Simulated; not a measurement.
CH$_{8}$Al$_{2}$BP. Charge 0, multiplicity 1. The bonds changed during the relaxation, so this is another structure than the one it started from.

Cartesian coordinates in Å:
```
Al 0.598 -0.326 -1.367
C 1.521 -0.514 0.376
B 0.301 -0.558 1.298
P -0.677 1.023 1.757
Al -1.397 1.004 -0.442
H 1.021 -0.762 -2.822
H -1.094 -0.614 -1.087
H 2.124 0.401 0.403
H 2.158 -1.400 0.370
H -0.121 -1.613 1.682
H -1.851 0.411 2.273
H 0.086 1.342 -1.288
H -2.667 1.607 -1.154
```

Problem. What are the harmonic wavenumbers in cm⁻¹ at PBE0-D4/def2-TZVP (finite differences of forces, unscaled)? (Best estimate.)

Solution. Computed: 129, 185, 218, 284, 391, 419, 435, 457, 512, 525, 567, 607, 631, 659, 731, 763, 835, 848, 892, 924, 1059, 1149, 1293, 1343, 1419, 1425, 1520, 1955, 1961, 2393, 2590, 3058, 3137.

Problem. Is this a minimum?

Solution. Yes, all 33 modes are real.

Problem. Give the ideal-gas thermochemistry at 298.15 K and 1 bar (rigid rotor, harmonic oscillator; point group C1, symmetry number 1).

Solution. Zero-point energy 211.2 kJ/mol; H(298) − E = 234.1 kJ/mol; entropy 353.9 J/(mol·K), of which translation 168.1, rotation 116.7, vibration 69.1; G(298) − E = 128.6 kJ/mol.

Problem. And at 400, 500, 600, 800 and 1000 K?

Solution. 
```csv
T (K),H − E (kJ/mol),S (J/mol/K),G − E (kJ/mol)
400,249.4,397.9,90.2
500,267.2,437.5,48.4
600,287.1,473.6,2.9
800,331.4,537.3,-98.4
1000,380.2,591.7,-211.4
```

Problem. Rotational constants (cm⁻¹)?

Solution. 0.1109, 0.07029, 0.0462.

Wall-clock times of runs on this molecule (13 atoms): PBE0-D4/def2-TZVP relaxation, 62 s; PBE0-D4/def2-TZVP vibrational analysis, 4.7 min. They ran on 4 threads of virtual AMD Turin. The hosts were shared, so the times are rough. The program was a development build.
